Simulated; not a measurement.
A geometry optimisation was started from the structure below. [W(O)F3]+, multiplicity 3.

```xyz
5

W      0.0512     0.0489    -0.0618
O      1.0938     0.5721    -1.2807
F      0.9044    -0.9084     1.2339
F     -1.2338    -1.0467    -0.6948
F     -0.8156     1.3341     0.8035
```
Charge +1, spin multiplicity 3.

Problem. Does this structure survive relaxation with PBE0/def2-TZVP with def2 ECPs, unrestricted, and what comes out?

Solution. After 8 energy evaluations the energy has fallen by 25.0 kcal/mol and the intended bonds are there, in a shape that is four-coordinate with largest angles of 127° and 125°. The end point (Cs): minimum.

Final distances W1–O2 1.878 Å, W1–F3 1.794 Å, W1–F4 1.794 Å, W1–F5 1.790 Å; angles at W1 100, 100, 103, 103, 125, 127°.

At this level the state lies 89.0 kcal/mol above the end found at multiplicity 1. At the end point <S²> = 2.00. Spin–orbit coupling is left out, which matters for heavy atoms. Bonds are judged by distance (1.2 times the sum of covalent radii, 1.32 for bridging hydrogen, 1.5 where pieces are held stiffly; atoms across a flat four-ring of two O, N, S or halogen bridges, and doubly bridged s-block atoms, are not joined).

The first relaxation and Hessian took very roughly 10 core-minutes.
